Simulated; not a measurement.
Cost and result up the ladder for ZnMe(SMe) (C2H6SZn) (10 atoms). Charge 0, multiplicity 1. Geometry: PBE-D4/def2-SVP.

```xyz
10

Zn   -0.529   -0.631   -0.355
C    -0.014   -1.223   -2.130
H     0.992   -1.691   -2.119
H     0.008   -0.375   -2.844
H    -0.736   -1.973   -2.514
S    -1.144    0.011    1.651
C     0.160    1.268    2.000
H     1.178    0.831    2.010
H    -0.047    1.667    3.012
H     0.131    2.117    1.288
```

The program on 4 threads of Arm Neoverse V1 on a shared host. Times are rough, and most runs start from the orbitals of an earlier one. CAM-B3LYP-D4/def2-TZVP serves as the yardstick here, not as an exact answer. Differences are given only for rows in sets of like size (and for xTB, whose basis is part of the method), since another set adds its own error. Binding counts from free atoms at the same level (Zn singlet, C triplet, H doublet, S triplet; other spins of the atoms weren't run), without zero-point energy or a counterpoise term.

The 6-31G sets use Cartesian d functions. B3LYP takes the VWN-RPA correlation. Correlated methods freeze 16 core orbitals.

Correlated methods converge slowly with the basis.

```
                          level  functions  wall time
                       HF/6-31G         72      0.4 s
                PBE-D4/def2-SVP        107      0.9 s
                 B3LYP-D4/6-31G         72        1 s
               PBE0-D4/def2-SVP        107      1.2 s
               PBE-D4/def2-TZVP        183      1.7 s
              PBE-D4/def2-TZVPD        225      2.5 s
             BHLYP-D4/def2-TZVP        183      2.6 s
         CAM-B3LYP-D4/def2-TZVP        183      2.6 s
             PBE0-D4/def2-TZVPD        225      3.4 s
PBE0-D4/def2-TZVP (with forces)        183      3.5 s
            r2SCAN-D4/def2-TZVP        183      3.5 s
           r2SCANh-D4/def2-TZVP        183      4.4 s
           r2SCAN-D4/def2-TZVPD        225        5 s
              CCSD(T)/def2-TZVP        183       43 s
```

(1) Estimate what each level gives for the binding energy per atom (eV).

Results:

(1) 
| level | binding energy per atom (eV) | difference from CAM-B3LYP-D4/def2-TZVP (eV) |
| --- | --- | --- |
| HF/6-31G | 2.43 | – |
| PBE-D4/def2-SVP | 3.49 | – |
| B3LYP-D4/6-31G | 3.39 | – |
| PBE0-D4/def2-SVP | 3.45 | – |
| PBE-D4/def2-TZVP | 3.46 | 0.05 |
| PBE-D4/def2-TZVPD | 3.47 | 0.06 |
| BHLYP-D4/def2-TZVP | 3.32 | -0.09 |
| CAM-B3LYP-D4/def2-TZVP | 3.41 | 0.00 |
| PBE0-D4/def2-TZVPD | 3.43 | 0.02 |
| PBE0-D4/def2-TZVP (with forces) | 3.43 | 0.02 |
| r2SCAN-D4/def2-TZVP | 3.44 | 0.03 |
| r2SCANh-D4/def2-TZVP | 3.42 | 0.01 |
| r2SCAN-D4/def2-TZVPD | 3.44 | 0.03 |
| CCSD(T)/def2-TZVP | 3.29 | -0.12 |
